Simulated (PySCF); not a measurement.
A compound of formula C42H26O2 has these computed shifts in ppm, with the number of atoms in brackets (GIAO KT3/pcSseg-1, gas phase, PySCF SCF with an in-house response code, fitting set def2-universal-JFIT, grid level 2, non-relativistic, geometry: GFN2-xTB; 13C, 1H against isolated TMS; 17O against isolated H2O).

17O: 609.5 (2)
13C: 197.5 (2), 132.9 (2), 124.1 (2), 123.7 (2), 122.9 (2), 122.7 (2), 121.5 (2), 121.3 (2), 121.0 (2), 120.9 (2), 120.9 (2), 120.7 (2), 120.5 (2), 120.3 (2), 119.2 (2), 116.9 (2), 116.4 (2), 116.2 (2), 115.6 (2), 114.5 (2), 33.4 (2)
1H: 9.33 (2), 9.27 (2), 9.06 (2), 9.04 (2), 8.98 (2), 8.84 (2), 8.15 (2), 8.02 (2), 7.91 (2), 7.80 (2), 2.42 (6)

Task: Which structure gave them?

Result: CC(=O)c1cc2c3ccccc3ccc2c2ccc3c4ccc5c6ccc7ccccc7c6cc(C(C)=O)c5c4ccc3c12. Other isomers were not compared.

The KT3/pcSseg-1 NMR shielding run behind this (70 atoms in its input) took 82 s of wall time on 4 threads of Arm Neoverse V2, with a peak memory of 2.2 GiB. The host was shared with other jobs, which can slow a run.
